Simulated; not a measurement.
Compare A (`C/C=C1\N[SiH2]1`) with its isomer B (`C[SiH](C)C#N`).

Gas-phase electronic energies from the program, PBE0-D4/def2-TZVP geometries. CCSD(T)/CBS adds triple-zeta CCSD(T) − MP2 to the extrapolated MP2 energy (def2 sets, frozen cores). DFT in def2-TZVPP. B3LYP here is the variant with VWN-RPA as its local correlation; programs differ in this.

A:

```xyz
12

C    -0.920   -1.101    1.390
C    -0.998    0.012    0.397
C     0.038    0.472   -0.292
N     1.417    0.162   -0.375
Si    0.975    1.334   -1.565
H    -1.474   -1.985    1.053
H     0.113   -1.403    1.573
H    -1.354   -0.805    2.351
H    -1.962    0.479    0.230
H     1.778   -0.780   -0.351
H     1.572    2.680   -1.429
H     0.815    0.936   -2.983
```

B:

```xyz
12

C    -0.788    1.462   -0.107
Si   -0.257   -0.301   -0.369
C     1.558   -0.584   -0.073
C    -1.195   -1.355    0.846
N    -1.766   -1.996    1.615
H    -1.865    1.572   -0.249
H    -0.281    2.120   -0.817
H    -0.542    1.795    0.904
H    -0.668   -0.794   -1.708
H     1.838   -0.280    0.938
H     2.151   -0.001   -0.783
H     1.815   -1.637   -0.198
```

Q: Which is lower in electronic energy at CCSD(T)/CBS, and by how much? (Best estimate.)

A: Computed: B, by 54.2 kcal/mol.

Q: Give E(B) − E(A) in kcal/mol with LDA (SPW92), B3LYP-D4, CCSD/def2-TZVPP, r2SCAN-D4, PBE-D4, MP2/def2-TZVPP, HF/def2-TZVPP. (Best estimate.)

A: Computed: LDA (SPW92) -35.0, B3LYP-D4 -51.3, CCSD/def2-TZVPP -57.2, r2SCAN-D4 -48.8, PBE-D4 -44.9, MP2/def2-TZVPP -56.7, HF/def2-TZVPP -62.3. None reverses the order clearly.

Q: Does the order hold for the free energy at 298.15 K (harmonic terms from PBE0-D4)? (Best estimate.)

A: Computed: Yes: G(B) − G(A) = -55.5 kcal/mol.

Largest T1 diagnostic: 0.013.

Leaving LDA and LC-ωPBE aside and taking each functional with its dispersion term where it has one, the values, not all of them listed here, spread over 9.7 kcal/mol, from B2PLYP to PBE-D4. LDA lies +10.2 kcal/mol from PBE without D4. In def2-TZVPP, CCSD(T) changes the Hartree–Fock value by +6.1 kcal/mol (the triples alone add +1.0 kcal/mol) and MP2 changes it by +5.6 kcal/mol.

Wall times of runs on species here (12 atoms): LC-wPBE/def2-TZVPP single point, 2.1 s; PBE-D4/def2-TZVPP single point (2 runs), 2.1 to 2.3 s each; B3LYP-D4/def2-TZVPP single point (2 runs), 3.8 to 3.9 s each; r2SCAN-D4/def2-TZVPP single point (2 runs), 3.7 to 4.2 s each; CCSD(T)/def2-TZVPP single point (2 runs), 1.8 to 2.1 min each; PBE0-D4/def2-TZVP vibrational analysis (2 runs), 2.2 to 2.3 min each. They ran on 4 threads of Arm Neoverse V2 (where recorded). Some hosts were shared with other jobs. The program was a development build.
